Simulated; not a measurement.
Program: an electronic-structure code. Geometries: PBE0-D4/def2-TZVP. ΔE: electronic, gas phase. CCSD(T)/CBS is the MP2 limit (def2-TZVPP, def2-QZVPP) plus CCSD(T) − MP2 in def2-TZVPP, frozen cores. DFT in def2-TZVPP. HSE06 is defined as in plane-wave codes. Elements past krypton have def2 core potentials. For In outer-core shells are correlated without core-valence functions, which leaves a few kJ/mol of doubt a bond. Each species was taken in one conformer, which may not be the lowest. Close contacts that the SMILES don't draw, and that count in the energies: F···In 2.52 Å in `[F][In]([F])[O]CC(F)(F)F`.

Consider the ligand exchange at the In–O bond: `[F][In]([F])[O]CC(F)(F)F` + tert-butylamine → `CC(C)(C)[NH][In]([F])[F]` + `OCC(F)(F)F`.

```
             level  ΔE (kJ/mol)
             HSE06          4.7
SCS-MP2/def2-QZVPP          5.4
```

(1) What does CCSD(T)/CBS give? (Best estimate.)

Largest T1 diagnostic among the species: 0.015.

Answers

(1) The calculation gave: +6.1 kJ/mol. The listed levels differ from it by -1.4, -0.7 kJ/mol.

From BLYP to BHLYP (50 % exact exchange), in def2-TZVPP and without D4, ΔE moves by +3.8 kJ/mol. The D4 term adds −3.7 kJ/mol with B3LYP and −2.2 kJ/mol with PBE0; it sums over pairs of atoms, weighted by their polarisabilities, and B3LYP, whose exchange is more repulsive, gets the larger term.

B3LYP here is the variant with VWN-RPA as its local correlation; programs differ in this.

CCSD(T)/CBS has its own doubt, a few kJ/mol and more with outer-core shells, so smaller differences from it don't rank the levels.

Wall-clock times of runs on species here (9 to 18 atoms): PBE0-D4/def2-TZVPP single point (4 runs), 0.8 to 6.5 s each on 2 to 4 threads, plus one NVIDIA H100 GPU for 2 of the runs; PBE0-D4/def2-TZVP vibrational analysis (3 runs), 39 s to 5.1 min each on 2 to 4 threads, plus one NVIDIA H100 GPU for one of the runs. They ran on AMD EPYC 7R13 or AMD EPYC 9R45 (where recorded). Some hosts and some GPUs were shared, and the program was a development build.
